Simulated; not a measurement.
`CC[SiH2][SnH3]` and `C#C[SiH2]CC` differ in one atom or group.

PBE0-D4/def2-TZVP geometries, multiplicity 1. Each molecule was computed in one conformer, which needn't be the lowest.

Elements past krypton have def2 core potentials.

```json
{"property": "LUMO energy (ωB97M-V/def2-TZVPP) / eV", "`CC[SiH2][SnH3]`": "1.54"}
{"property": "size of the dipole moment (B3LYP/def2-TZVPP) / D", "`CC[SiH2][SnH3]`": "1.39"}
{"property": "HOMO–LUMO gap (ωB97M-V/def2-TZVPP) / eV", "`CC[SiH2][SnH3]`": "11.17"}
{"property": "HOMO–LUMO gap (B3LYP/def2-TZVPP) / eV", "`CC[SiH2][SnH3]`": "7.25"}
{"property": "size of the dipole moment (ωB97M-V/def2-TZVPP) / D", "`CC[SiH2][SnH3]`": "1.36"}
{"property": "LUMO energy (PBE/def2-TZVPP) / eV", "`CC[SiH2][SnH3]`": "-0.76"}
```

Task: What does the change do to each property? (Estimate.)

Result: Computed: 
```csv
property,`C#C[SiH2]CC`,shift
LUMO energy (ωB97M-V/def2-TZVPP) / eV,1.85,0.31
size of the dipole moment (B3LYP/def2-TZVPP) / D,0.85,-0.54
HOMO–LUMO gap (ωB97M-V/def2-TZVPP) / eV,12.10,0.93
HOMO–LUMO gap (B3LYP/def2-TZVPP) / eV,7.56,0.31
size of the dipole moment (ωB97M-V/def2-TZVPP) / D,0.85,-0.51
LUMO energy (PBE/def2-TZVPP) / eV,-0.95,-0.19
```

Dipoles are sizes alone; their direction can turn.

B3LYP here is the variant with VWN-RPA as its local correlation; programs differ in this.

Positive LUMOs are unbound, so they and the gaps depend on the basis.

Wall times of runs on species here (13 to 14 atoms): PBE0-D4/def2-TZVPP single point (2 runs), 1.6 to 3.1 s each on 2 to 4 threads, plus one NVIDIA H100 GPU for one of the runs; PBE0-D4/def2-TZVP relaxation (2 runs), 16 to 23 s each on 2 to 4 threads, plus one NVIDIA H100 GPU for one of the runs. They ran on AMD EPYC 7R13 or Arm Neoverse V2. The hosts and some GPUs were shared, and the program was a development build.
